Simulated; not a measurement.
C₁₀H₂₅N₃Sn, SMILES `C=CC[CH2][Sn]([N](C)C)([N](C)C)[N](C)C` (charge 0, multiplicity 1), frozen-core CCSD(T)/def2-SVP // PBE0-D3(BJ)/def2-SVP. The run hit its time limit unfinished.

Input:
```yaml
crystal:
  periodic: [false, false, false]
  atoms:
    - { symbol: C, position_ang: [4.447327, -1.968013, -1.466156] }
    - { symbol: C, position_ang: [3.297337, -2.290108, -0.872095] }
    - { symbol: C, position_ang: [2.031895, -1.493468, -0.948253] }
    - { symbol: C, position_ang: [1.583998, -0.987064, 0.424884] }
    - { symbol: Sn, position_ang: [-0.267488, 0.105286, 0.325597] }
    - { symbol: N, position_ang: [-0.830793, 0.712123, 2.18522] }
    - { symbol: C, position_ang: [-2.19239, 1.098603, 2.430207] }
    - { symbol: C, position_ang: [0.115059, 1.210546, 3.142685] }
    - { symbol: N, position_ang: [-1.671903, -1.081798, -0.533875] }
    - { symbol: C, position_ang: [-2.842102, -0.521252, -1.150696] }
    - { symbol: C, position_ang: [-1.788305, -2.467835, -0.180457] }
    - { symbol: N, position_ang: [-0.325973, 1.743475, -0.890212] }
    - { symbol: C, position_ang: [-0.01394, 1.625247, -2.287024] }
    - { symbol: C, position_ang: [-0.155359, 3.060511, -0.345192] }
    - { symbol: H, position_ang: [4.536338, -1.069102, -2.085779] }
    - { symbol: H, position_ang: [5.340623, -2.589202, -1.36035] }
    - { symbol: H, position_ang: [3.253977, -3.197559, -0.254232] }
    - { symbol: H, position_ang: [1.232541, -2.117818, -1.387365] }
    - { symbol: H, position_ang: [2.173746, -0.647667, -1.641691] }
    - { symbol: H, position_ang: [1.437384, -1.820954, 1.131219] }
    - { symbol: H, position_ang: [2.349833, -0.32963, 0.865799] }
    - { symbol: H, position_ang: [-2.35963, 2.197188, 2.384045] }
    - { symbol: H, position_ang: [-2.866778, 0.631583, 1.69508] }
    - { symbol: H, position_ang: [-2.52677, 0.766017, 3.433646] }
    - { symbol: H, position_ang: [0.172198, 2.321186, 3.17784] }
    - { symbol: H, position_ang: [-0.137454, 0.874172, 4.168693] }
    - { symbol: H, position_ang: [1.130412, 0.839849, 2.927171] }
    - { symbol: H, position_ang: [-2.681638, 0.545785, -1.36971] }
    - { symbol: H, position_ang: [-3.075969, -1.02915, -2.108456] }
    - { symbol: H, position_ang: [-3.751641, -0.603053, -0.516288] }
    - { symbol: H, position_ang: [-2.005341, -3.09433, -1.069455] }
    - { symbol: H, position_ang: [-2.595427, -2.669279, 0.556817] }
    - { symbol: H, position_ang: [-0.849805, -2.846945, 0.256439] }
    - { symbol: H, position_ang: [-0.638387, 2.310808, -2.895103] }
    - { symbol: H, position_ang: [-0.217785, 0.603542, -2.64662] }
    - { symbol: H, position_ang: [1.045551, 1.862741, -2.530591] }
    - { symbol: H, position_ang: [0.882609, 3.450374, -0.435267] }
    - { symbol: H, position_ang: [-0.814452, 3.792764, -0.85395] }
    - { symbol: H, position_ang: [-0.421498, 3.072026, 0.723578] }
basis:
  gaussian: { orbitals: def2-SVP }
correlation:
  method: ccsd_t
```

The last lines of the output:

```
3537 factors; integrals over basis functions are off by at most 1.5e-3 eV
mean field evaluation 1: about -20929.0469 eV, gradient 5.4e1 eV
mean field evaluation 2: about -20929.0766 eV, gradient 5.4e1 eV
mean field evaluation 4: about -20937.5150 eV, gradient 7.6e0 eV
mean field evaluation 8: about -20937.6755 eV, gradient 8.5e-2 eV
mean field evaluation 16: about -20937.6385 eV, gradient 1.4e0 eV
mean field -20937.67549647 eV, -769.4453824289 hartree, gradient 1.4e-6 eV, S^2 0.000000; 0 other end points of the search recorded, 0 dependent functions left out
17 core orbitals not correlated
reference -20937.67549647 eV, -769.4453824289 hartree; 47, 47 occupied and 269, 269 virtual orbitals, 3537 factors
second order -55.85917730 eV of doubles, -0.00000000 eV of singles
cycle   1  -58.28678793 eV  change    -2.4e0 eV  update   1.7e-1
cycle   2  -59.86007869 eV  change    -1.6e0 eV  update   5.0e-2
cycle   3  -60.19832304 eV  change   -3.4e-1 eV  update   2.5e-2
cycle   4  -60.19706440 eV  change    1.3e-3 eV  update   6.5e-3
cycle   5  -60.19760388 eV  change   -5.4e-4 eV  update   3.2e-3
cycle   6  -60.19831901 eV  change   -7.2e-4 eV  update   1.1e-3
cycle   7  -60.19772513 eV  change    5.9e-4 eV  update   4.9e-4
cycle   8  -60.19757354 eV  change    1.5e-4 eV  update   1.9e-4
cycle   9  -60.19759900 eV  change   -2.5e-5 eV  update   7.3e-5
```
